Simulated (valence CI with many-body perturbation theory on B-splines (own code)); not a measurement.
Results of a calculation; reference values are marked as such.
# Hyperfine factors and g values of Fr²²⁺

Method: configuration interaction combined with many-body perturbation theory (CI+MBPT): five valence electrons over a frozen Dirac-Fock core [Kr] 4d10 4f14, a basis of 9 s, 9 p, 8 d, 6 f, 3 g, 1 h functions for each j, with the one-electron correlation potential Σ1 (screened to all orders), the two-electron term Σ2, the three-electron term Σ3, Breit, model QED; selected single and double excitations, second order for the rest (own B-spline code, finite nucleus).

No measured levels were compared; by estimate levels hold to about 250 cm⁻¹ or 0.2 % of their energy and the worst to 1 %, as in measured heavy ions of charge 2 to 7; those with d or f electrons hold less well. The list stops below the first excitations out of the core.

A/g_I is the dipole constant over the nuclear g factor μ/I (μ in nuclear magnetons, uniformly magnetised nucleus), B/Q the quadrupole constant per barn. Both hold the static response of the core; the bare values leave it out. Large factors of s and p1/2 electrons are usually good to 5 to 10 %; those of open d and f shells near neutrality can be off by tens of per cent, and small factors of p3/2, d and f electrons come from cancelling terms and can be off by a factor of two or in sign, in half-filled shells by more. B is blank for J = 1/2, where it vanishes, and for nearly pure S terms. Energies count from the lowest level.

Levels are named by their leading jj configuration (3d3/2^4 stands for four electrons in 3d with j = 3/2), which in mixed levels can hold well under half, so a name can repeat and another be missing.

| Level | E (cm⁻¹) | g | A/g_I (MHz) | A/g_I bare | B/Q (MHz/b) | B/Q bare |
| --- | --- | --- | --- | --- | --- | --- |
| (5s^2 5p1/2^2 5p3/2) J=3/2 | 0 | 1.372 | 20100 | 18100 | 41800 | 39300 |
| (5s^2 5p1/2 5p3/2^2) J=3/2 | 339600 | 1.456 | -26200 | -26300 | 6740 | 6370 |
| (5s^2 5p1/2 5p3/2^2) J=5/2 | 363270 | 1.198 | 68500 | 64900 | -108 | -84.8 |
| (5s^2 5p1/2 5p3/2^2) J=1/2 | 393260 | 0.663 | 259000 | 248000 |  |  |
| (5s^2 5p1/2^2 5d3/2) J=3/2 | 704400 | 0.800 | 5670 | 5350 | 4470 | 3640 |
| (5s^2 5p3/2^3) J=3/2 | 737560 | 1.303 | 21600 | 19700 | -48800 | -45900 |
| (5s 5p1/2^2 5p3/2^2) J=5/2 | 765640 | 1.397 | 107000 | 101000 | 1820 | 1380 |

Cost: the run behind this took 1.9 min of wall time on one thread of Arm Neoverse V2. The host was shared with other jobs.
